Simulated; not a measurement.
The numbers below are computed, except where a source is named.
Correlation energies from several functionals, in hartree. Species: Si3+ [Ne] 3s1; Ge3+ [Ar] 3d10 4s1; B2+ [He] 2s1; Ne [Ne]; Mg [Ne] 3s2. Level of theory: non-relativistic Kohn-Sham, exchange-only PBE, spin-polarised, spherical densities, point nucleus (a radial shooting solver on a logarithmic mesh with Libxc functionals). Every spin shell is full or empty, so the densities are truly spherical. Functionals are evaluated on that one density, not self-consistently.

| functional | Si3+ | Ge3+ | B2+ | Ne | Mg |
|---|---|---|---|---|---|
| PW92 | -0.90798 | -2.7104 | -0.18943 | -0.73923 | -0.88652 |
| PZ | -0.90495 | -2.7060 | -0.18860 | -0.73661 | -0.88393 |
| Wigner | -0.54696 | -1.5361 | -0.11104 | -0.51443 | -0.60409 |
| Chachiyo | -0.89235 | -2.6711 | -0.18588 | -0.72372 | -0.86940 |
| PBE | -0.39990 | -1.4248 | -0.055244 | -0.34560 | -0.40739 |
| PBEsol | -0.47387 | -1.6302 | -0.070984 | -0.40707 | -0.48189 |
| LYP | -0.45508 | -1.4359 | -0.067157 | -0.38267 | -0.46019 |
| P86 | -0.45247 | -1.6155 | -0.057473 | -0.38400 | -0.46200 |
| PW91 | -0.44506 | -1.5509 | -0.065017 | -0.37703 | -0.44701 |
| OP (B88) | -0.44253 | -1.3918 | -0.072807 | -0.37649 | -0.44292 |
| TPSS | -0.40139 | -1.4265 | -0.053477 | -0.34903 | -0.41205 |
| SCAN | -0.39827 | -1.4303 | -0.052924 | -0.34362 | -0.41010 |
| B95 | -0.48020 | -1.7243 | -0.068107 | -0.38677 | -0.46783 |
| Tao-Mo | -0.36219 | -1.3612 | -0.038302 | -0.30986 | -0.36729 |

Cost: 5 timed runs behind this needed 0.05 to 0.13 s of wall time each (median 0.08 s), on one thread (processor not recorded).
